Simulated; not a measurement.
F III, configuration [He] 2s2 2p1 3s2 (not the ground configuration).

Calculated with a radial shooting solver on a logarithmic mesh with Libxc functionals: scalar-relativistic Kohn-Sham, exchange-only LDA, spin-unpolarised, spherical densities, point nucleus.

Energy parts (eV):
part                 energy
total             -2543.522
kinetic            2548.216
electron-nucleus  -5725.724
Hartree             825.979
exchange           -191.994

Orbitals (lengths in bohr, moments of r in powers of bohr; r(max) is where P^2 peaks):
orbital  occ.  eigenvalue (eV)    <r^2>  r(max)
1s          2        -743.0243  0.04216  0.1149
2s          2         -89.9731   0.8639  0.7046
2p          1         -72.8939   0.7696  0.5992
3s          2         -21.3261    7.141   2.247
3p          0         -17.2410    8.119   2.355
4s          0          -7.8485    34.18   5.241

The highest occupied level is 3s at -21.326 eV. The density falls to 0.001 e/bohr^3 at r = 3.99 bohr. Summed over all electrons, <r^2> = 16.86 bohr^2, which gives a Langevin (diamagnetic) susceptibility term of -13.4 x 10^-6 cm^3/mol.

Time and hardware: the calculation behind this took 0.05 s (wall time) on one thread (processor not recorded).
